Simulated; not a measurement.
[Mn(bpy)2]2+ (C20H16MnN4²⁺), relaxed as a sextet with UKS r2SCAN-D4/def2-SVP, starting from the GFN2-xTB (ALPB water) geometry. Force threshold 0.03 eV/Å.

Single mean-field runs in def2-SVP are fitted with def2-universal-jkfit.

Start:

```csv
atom,x (Å),y (Å),z (Å)
Mn1,0.001,0.000,0.003
N2,1.309,1.338,-0.863
C3,2.375,1.027,-1.608
C4,3.209,1.985,-2.155
C5,2.924,3.324,-1.917
C6,1.822,3.655,-1.147
C7,1.019,2.642,-0.625
C8,-0.172,2.889,0.200
C9,-0.627,4.161,0.543
C10,-1.764,4.293,1.322
C11,-2.431,3.151,1.749
C12,-1.929,1.917,1.377
N13,-0.832,1.781,0.625
H14,2.558,-0.032,-1.767
H15,4.058,1.691,-2.749
H16,3.553,4.098,-2.327
H17,1.595,4.689,-0.958
H18,-0.104,5.040,0.208
H19,-2.125,5.272,1.593
H20,-3.319,3.217,2.355
H21,-2.417,0.998,1.688
N22,0.519,-1.589,1.210
C23,1.292,-1.537,2.299
C24,1.592,-2.654,3.057
C25,1.066,-3.880,2.667
C26,0.265,-3.943,1.540
C27,-0.001,-2.781,0.819
C28,-0.839,-2.745,-0.389
C29,-1.453,-3.870,-0.937
C30,-2.227,-3.740,-2.077
C31,-2.378,-2.484,-2.654
C32,-1.742,-1.407,-2.064
N33,-0.992,-1.525,-0.963
H34,1.683,-0.560,2.567
H35,2.220,-2.567,3.928
H36,1.278,-4.772,3.234
H37,-0.147,-4.888,1.231
H38,-1.331,-4.839,-0.483
H39,-2.707,-4.603,-2.510
H40,-2.973,-2.345,-3.540
H41,-1.830,-0.409,-2.483
```

Problem. Estimate the energy that the relaxation releases and the steps that it takes.

Solution. 3.3 kcal/mol, in 4 steps; 22 s on 2 threads of AMD EPYC 7R13 on a shared host and a share (18 GiB) of an NVIDIA H100 80GB HBM3. No frequencies were taken in this run, so the end may be a saddle point.

Problem. Does the start keep its bonding and symmetry?

Solution. By distances, no bond broke or formed. The bond that changes most is Mn1–N33, from 2.06 to 2.10 Å (atoms count from 1). Point group D2d at the start, D2d at the end, both within 0.05 Å; within 0.015 Å the end is D2.

Problem. Predict the relaxed structure.

Solution. 
```xyz
41

Mn    0.0000    0.0002    0.0021
N     1.3299    1.3739   -0.8771
C     2.4051    1.0634   -1.6248
C     3.2407    2.0337   -2.1715
C     2.9436    3.3766   -1.9286
C     1.8288    3.7020   -1.1535
C     1.0290    2.6783   -0.6333
C    -0.1734    2.9270    0.1991
C    -0.6214    4.2083    0.5391
C    -1.7648    4.3500    1.3277
C    -2.4420    3.2090    1.7635
C    -1.9444    1.9632    1.3906
N    -0.8424    1.8234    0.6305
H     2.6003   -0.0018   -1.7894
H     4.1033    1.7378   -2.7728
H     3.5749    4.1692   -2.3394
H     1.5921    4.7490   -0.9606
H    -0.0888    5.0960    0.1955
H    -2.1228    5.3470    1.5986
H    -3.3400    3.2772    2.3816
H    -2.4434    1.0419    1.7099
N     0.5209   -1.6305    1.2263
C     1.3000   -1.5772    2.3226
C     1.5996   -2.7050    3.0821
C     1.0671   -3.9328    2.6829
C     0.2584   -3.9914    1.5462
C    -0.0043   -2.8203    0.8266
C    -0.8502   -2.7850   -0.3914
C    -1.4640   -3.9194   -0.9342
C    -2.2449   -3.7942   -2.0849
C    -2.3997   -2.5375   -2.6742
C    -1.7624   -1.4489   -2.0849
N    -1.0089   -1.5665   -0.9758
H     1.6962   -0.5940    2.5987
H     2.2364   -2.6171    3.9652
H     1.2783   -4.8423    3.2518
H    -0.1604   -4.9475    1.2299
H    -1.3397   -4.8984   -0.4697
H    -2.7286   -4.6746   -2.5166
H    -3.0022   -2.3976   -3.5746
H    -1.8561   -0.4452   -2.5132
```
Bond lengths: 18 × C–C 1.39 to 1.48 Å; 8 × C–N 1.35 to 1.36 Å; 4 × Mn–N 2.10 Å; 16 × C–H 1.09 to 1.10 Å.
